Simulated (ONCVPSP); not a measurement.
# Ranking ONCV potentials for No (Z = 102)

All share these settings but for the change named:

ONCVPSP 4.0.1 input, shortened (lines: element, Z, core and valence counts, functional; n l f; lmax; l rc ep ncon nbas qcut; lloc lpopt rc5 dvloc0; l nproj debl; icmod fcfact rcfact), PBE, scalar-relativistic:

```
  No 102.00   12    6        4      upf
    1    0    2.00
    2    0    2.00
    2    1    6.00
    3    0    2.00
    3    1    6.00
    3    2   10.00
    4    0    2.00
    4    1    6.00
    4    2   10.00
    4    3   14.00
    5    0    2.00
    5    1    6.00
    5    2   10.00
    5    3   14.00
    6    0    2.00
    6    1    6.00
    7    0    1.75
    7    1    0.25
    3
    0    2.15    0.00    5    9    5.50
    1    2.40    0.00    4    8    5.60
    2    1.15    0.00    4    9   11.80
    3    1.45    0.00    4    8   13.50
    4    2    1.15    6.00
    0    2    3.10
    1    2    0.90
    2    2    1.70
    3    2    2.40
    1    0.50    0.00
```

In the d channel the program set the typed energies aside and used -5.404, 0.250 Ha.

Cutoff: the first of the cutoffs (Ha) at which the residual kinetic energy of the hardest occupied pseudo-wave falls to 1 and 0.1 mHa per electron; the density cutoff is not measured.

The base gives 66 Ha.

Of 10 variants that were run, those that failed, showed a ghost or another fault, or gave nearly equal values are left out.

A variant can come out equal or close to the base.

(1) Rank these variants from softest to hardest (loose cutoff).
A. d: qcut 10.5
B. d: qcut 7.2
C. d: qcut 9.3

## Answers

(1) A (66 Ha), C (198 Ha), B (246 Ha).

Cost: 4 timed runs behind this needed 6.1 to 7.7 s of wall time each, on one thread (processor not recorded).
